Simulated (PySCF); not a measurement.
## Continuum solvent and chemical shifts

Molfile (atoms numbered from 1):
```
C6H11NSi2
     RDKit          3D

 20 19  0  0  0  0  0  0  0  0999 V2000
    4.2335    1.2682   -0.3319 C   0  0  0  0  0  0  0  0  0  0  0  0
    3.4086    1.3389    0.5495 C   0  0  0  0  0  0  0  0  0  0  0  0
    2.4167    1.4308    1.6202 C   0  0  0  0  0  0  0  0  0  0  0  0
    1.1806    0.7024    1.3445 C   0  0  0  0  0  0  0  0  0  0  0  0
    0.1448    0.0973    1.1252 C   0  0  0  0  0  0  0  0  0  0  0  0
   -1.3777   -0.8463    0.6844 Si  0  0  2  0  0  4  0  0  0  0  0  0
   -0.6568   -2.5192   -0.7958 Si  0  0  0  0  0  4  0  0  0  0  0  0
   -2.6360    0.0935   -0.0413 N   0  0  0  0  0  0  0  0  0  0  0  0
   -2.5492    0.6877   -1.3543 C   0  0  0  0  0  0  0  0  0  0  0  0
    4.9627    1.2007   -1.1176 H   0  0  0  0  0  0  0  0  0  0  0  0
    2.1792    2.4935    1.8070 H   0  0  0  0  0  0  0  0  0  0  0  0
    2.8577    1.0521    2.5597 H   0  0  0  0  0  0  0  0  0  0  0  0
   -1.9393   -1.4170    1.9447 H   0  0  0  0  0  0  0  0  0  0  0  0
    0.2506   -3.4616   -0.0700 H   0  0  0  0  0  0  0  0  0  0  0  0
   -1.8164   -3.2931   -1.3411 H   0  0  0  0  0  0  0  0  0  0  0  0
    0.1003   -1.9257   -1.9418 H   0  0  0  0  0  0  0  0  0  0  0  0
   -3.2457    0.5975    0.5943 H   0  0  0  0  0  0  0  0  0  0  0  0
   -3.5501    0.8245   -1.7964 H   0  0  0  0  0  0  0  0  0  0  0  0
   -2.0327    1.6665   -1.3759 H   0  0  0  0  0  0  0  0  0  0  0  0
   -1.9928    0.0194   -2.0317 H   0  0  0  0  0  0  0  0  0  0  0  0
  1  2  3  0
  2  3  1  0
  3  4  1  0
  4  5  3  0
  5  6  1  0
  6  7  1  0
  6  8  1  0
  8  9  1  0
  1 10  1  0
  3 11  1  0
  3 12  1  0
  6 13  1  1
  7 14  1  0
  7 15  1  0
  7 16  1  0
  8 17  1  0
  9 18  1  0
  9 19  1  0
  9 20  1  0
M  END
```

GIAO PBE0/pcSseg-1 in PySCF on one PBE0-D3(BJ)/def2-SVP conformer, non-relativistic, equivalent nuclei averaged. Solvents enter as an IEF-PCM continuum (acetone with ε = 20.5, dimethylsulfoxide with ε = 46.8) around the gas-phase geometry.

Gas phase, σ in ppm: C4 74.2, C5 96.0, C2 104.6, C1 108.9, C9 152.2, C3 171.8, Si6 404.5, Si7 460.1, N8 247.5, H13 26.39, H14/H15/H16 27.71, H11 28.06, H12 28.10, H18/H19/H20 28.63. Dipole moment 1.75 D.

Question: How does each σ change in the continuum?

Answer: 
| atoms | environment | Δσ, acetone | Δσ, dimethylsulfoxide |
| --- | --- | --- | --- |
| C4 | alkyne carbon | -2.1 | -2.3 |
| C5 | alkyne carbon | +1.1 | +1.2 |
| C2 | alkyne carbon | -1.7 | -1.8 |
| C1 | terminal alkyne carbon | -0.6 | -0.6 |
| C9 | methyl carbon bonded to N | +0.5 | +0.6 |
| C3 | propargylic sp3 CH2 | +1.0 | +1.1 |
| Si6 | silicon bonded to C, N, Si, H | +1.1 | +1.1 |
| Si7 | silicon bonded to Si, 3 H | -0.4 | -0.4 |
| N8 | nitrogen bonded to C, Si, H | +1.6 | +1.6 |
| H13 | hydrogen on a silicon bonded to C, N, Si | -0.01 | -0.01 |
| H14/H15/H16 | hydrogen on a silicon bonded to Si | +0.03 | +0.03 |
| H11 | hydrogen on a propargylic sp3 CH2 | -0.30 | -0.32 |
| H12 | hydrogen on a propargylic sp3 CH2 | -0.28 | -0.30 |
| H18/H19/H20 | hydrogen on a methyl carbon bonded to N | -0.06 | -0.06 |

Changes are relative to the gas phase. The dipole moment becomes 2.19 D in acetone, 2.21 D in dimethylsulfoxide.

Question: Which of the listed nuclei move most (in ppm), and what does the model miss?

Answer: C4 (alkyne carbon, -2.3 ppm) in dimethylsulfoxide. A continuum only polarises the solute; specific hydrogen bonds, the anisotropy of aromatic solvents and changes of geometry or conformer are outside it.

Time and hardware: 3 timed runs behind this (PBE0/pcSseg-1 NMR shielding; inputs of 20 atoms) took 82 to 89 s of wall time each, on one thread of Arm Neoverse N1. The hosts were shared with other jobs, which can slow a run.
